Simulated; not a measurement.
C9H12 can be A, `CCc1cccc(C)c1`, or B, `Cc1ccc(C)c(C)c1`.

Isolated molecules relaxed with PBE0-D4/def2-TZVP; ΔE leaves out vibrations. CBS: MP2 limit from def2 TZ/QZ plus the TZ coupled-cluster correction, frozen cores. DFT in def2-TZVPP. B3LYP here is the variant with VWN-RPA as its local correlation; programs differ in this. Each species was taken in one conformer, which may not be the lowest.

A:

```xyz
21

C    -0.372   -1.873    2.253
C    -0.925   -1.810    0.833
C    -0.641   -0.492    0.171
C    -1.528    0.573    0.293
C    -1.238    1.797   -0.289
C    -0.059    1.972   -0.996
C     0.846    0.925   -1.132
C     2.135    1.112   -1.873
C     0.535   -0.297   -0.545
H    -0.809   -1.089    2.876
H    -0.589   -2.838    2.719
H     0.711   -1.730    2.256
H    -2.005   -1.981    0.854
H    -0.491   -2.618    0.237
H    -2.456    0.437    0.839
H    -1.939    2.618   -0.197
H     0.159    2.931   -1.456
H     2.929    1.447   -1.198
H     2.470    0.180   -2.332
H     2.037    1.863   -2.659
H     1.229   -1.127   -0.654
```

B:

```xyz
21

C     1.6795   -1.2172   -2.4081
C     0.9284   -0.8260   -1.1719
C     0.9021   -1.6436   -0.0516
C     0.2185   -1.2527    1.0900
C    -0.4589   -0.0431    1.1529
C    -1.1924    0.3573    2.3949
C    -0.4436    0.7914    0.0266
C    -1.1634    2.1043    0.0421
C     0.2454    0.3851   -1.1075
H     1.9387   -2.2772   -2.3951
H     1.0932   -1.0223   -3.3093
H     2.6110   -0.6499   -2.4993
H     1.4197   -2.5972   -0.0692
H     0.2085   -1.9074    1.9559
H    -0.8087    1.2971    2.8043
H    -1.0995   -0.4070    3.1674
H    -2.2586    0.5117    2.2018
H    -2.2333    1.9732    0.2309
H    -1.0514    2.6245   -0.9098
H    -0.7840    2.7606    0.8315
H     0.2489    1.0382   -1.9763
```

Problem. Which is lower in electronic energy at CCSD(T)/CBS, and by how much? (An estimate is asked.)

Solution. The calculation gave: B, by 8.7 kJ/mol.

Problem. Give E(B) − E(A) in kJ/mol with PBE0-D4, LDA (SPW92), ωB97M-V, r2SCAN-D4, B3LYP-D4, CCSD/def2-TZVPP, PBE-D4. (An estimate is asked.)

Solution. Computed: PBE0-D4 -11.4, LDA (SPW92) -17.0, ωB97M-V -9.9, r2SCAN-D4 -11.8, B3LYP-D4 -10.0, CCSD/def2-TZVPP -7.4, PBE-D4 -12.2. None reverses the order clearly.

Largest T1 diagnostic: 0.010.

In def2-TZVPP, CCSD(T) changes the Hartree–Fock value by −6.3 kJ/mol (the triples alone add −1.1 kJ/mol) and MP2 changes it by −8.6 kJ/mol. Leaving LDA and LC-ωPBE aside and taking each functional with its dispersion term where it has one, the values, not all of them listed here, spread over 4.2 kJ/mol, from B97M-V to B2PLYP. LDA lies −6.3 kJ/mol from PBE without D4.

Wall times of runs on species here (21 atoms): PBE0-D4/def2-TZVPP single point (2 runs), 2.5 to 3.9 s each; PBE-D4/def2-TZVPP single point (2 runs), 2.9 to 4 s each; B3LYP-D4/def2-TZVPP single point (2 runs), 3.5 s each; r2SCAN-D4/def2-TZVPP single point (2 runs), 3.8 to 5.5 s each; wB97M-V/def2-TZVPP single point (2 runs), 6 to 7.5 s each; PBE0-D4/def2-TZVP relaxation (2 runs), 9.5 to 56 s each. They ran on one NVIDIA H100 GPU, with 2 threads of AMD EPYC 7R13. The hosts and some GPUs were shared, and the program was a development build.
